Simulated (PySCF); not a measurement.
From one molecule to another.

First species: C3H13FSSi3.
SMILES: `C[C@H](S)C[SiH2][SiH2][SiH2]F`

Second species: C5H6ClF3Si.
SMILES: `FC([C@H]1[C@H]([SiH3])C=C1Cl)(F)F`

Levels: PBE0/pcSseg-1 for HOMO energy, LUMO energy and HOMO–LUMO gap. Geometries: GFN2-xTB. Each species is one conformer at its optimised geometry, gas phase, non-relativistic unless stated; the electronic structure was computed with PySCF and density fitting.

Dipoles, sizes and rotational constants follow the conformer. The torsions of the flexible species, by atom-mapped SMILES:
- `[F:1][C:2]([F:3])([F:4])[C@@H:5]1[C:6]([Cl:7])=[CH:8][C@H:9]1[SiH3:10]`: F1–C2–C5–C6 44°

The conformers of `C[C@H](S)C[SiH2][SiH2][SiH2]F` aren't listed.

Values for the first species:

| Item | Value |
| --- | --- |
| HOMO energy | -6.90 eV |
| LUMO energy | -1.10 eV |
| HOMO–LUMO gap | 5.80 eV |

Question: Estimate the same properties for the second species, and the change in each.

Answer: 
| property | first | second | second less first |
| --- | --- | --- | --- |
| HOMO energy | -6.90 eV | -7.45 eV | -0.55 eV |
| LUMO energy | -1.10 eV | -0.51 eV | +0.59 eV |
| HOMO–LUMO gap | 5.80 eV | 6.94 eV | +1.14 eV |

Time and hardware: of two timed runs behind this (PBE0/pcSseg-1 NMR shielding; inputs of 16 to 21 atoms), the shorter took 2.2 min of wall time and the longer 3.6 min, on one thread of Intel Xeon at 2.5 GHz. The hosts were shared, so the times are rough.
